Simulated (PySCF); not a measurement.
# Identify the compound

An unknown has the formula C7H11FOSi. Its calculated NMR data are:

$^{1}$H NMR (400 MHz, computed): δ 6.37 (br s, 1H), 6.14 (br s, 1H), 5.48 (br s, 1H), 5.22 (br s, 1H), 4.72 (m, 1H), 4.65 (m, 1H), 4.42 (m, 1H), 2.20 (m, 1H), 2.10 (s, 3H).

$^{13}$C{$^{1}$H} NMR (computed): δ 151.0 (C), 143.1 (C), 123.2 (CH2), 118.2 (CH2), 59.1 (CH), 33.8 (CH), 27.0 (CH3).

- structure optimised with GFN2-xTB
- σ from GIAO-PBE0/pcSseg-1
- program: PySCF
- no solvent model, one computed conformer, rapidly exchanging positions averaged, relativity neglected

Chemical shifts δ = σref − σ; $^{1}$H and $^{13}$C vs TMS, all at this level.

Question: Choose the structure that fits.
A. C=C(/C=C\O/C=C/F)[SiH2]C
B. C=C[Si@H](/C=C\C=C\F)OC
C. C=C(C)[C@@H]1C(=C)[C@@H]1O[SiH2]F
D. CC#C/C=C(\C)O[SiH2]CF
E. CO[Si@H]1CC(C2CC2)=C1F

Answer: C. 

The formula gives 3 degrees of unsaturation (1 ring in the answer). 7 carbon signals for 7 carbons: no two carbons are equivalent. Carbon types of the structure: 2 × C, 2 × CH, 2 × CH2, 1 × CH3, leaving 2 H on heteroatoms. δC 151.0, 143.1: fully substituted alkene carbon; as expected for a trigonal carbon in a double bond. δC 123.2, 118.2: terminal =CH2 carbon; an sp2 carbon of a C=C bond. δC 59.1, 33.8: three-membered-ring carbon. δC 27.0: allylic methyl carbon; a saturated carbon with 1 carbon neighbour and no heteroatom attached. δH 2.10: hydrogen on an allylic methyl carbon; allylic position.

The others: CO[Si@H]1CC(C2CC2)=C1F has carbons computed at 172.0, 148.3, 54.1, 12.5, 12.0, 6.7, 6.0, with a different DEPT pattern; C=C[Si@H](/C=C\C=C\F)OC has carbons computed at 165.3, 145.9, 143.4, 140.9, 139.7, 122.3, 53.1, with a different DEPT pattern; CC#C/C=C(\C)O[SiH2]CF would give 5 signals for carbon-bound and other non-exchanging H, not 9; C=C(/C=C\O/C=C/F)[SiH2]C would give 8 signals for carbon-bound and other non-exchanging H, not 9.

Splittings by $^{19}$F in the carbon and heteronuclear signals aren't shown, as no couplings were computed. Shifts are as computed. Against solution values, carbons near 30 ppm lie about +3 ppm off and those near 130 ppm about +5 ppm. Of 1211 compounds with measured shifts, 218 miss one by over three times the rms of a fit or turn the order of signals round; such compounds aren't used in these exercises. No couplings were computed; multiplicities are counted from neighbouring protons, with m where these are inequivalent, close in shift, in a saturated or five-membered ring or joined by F or P, and br s for small geminal =CH2 splittings.

Time and hardware: 5 timed runs behind this (PBE0/pcSseg-1 NMR shielding; inputs of 21 atoms) needed 52 s to 2 min of wall time each (median 96 s), on one thread of various Arm Neoverse and Intel Xeon processors. The hosts were shared with other jobs.
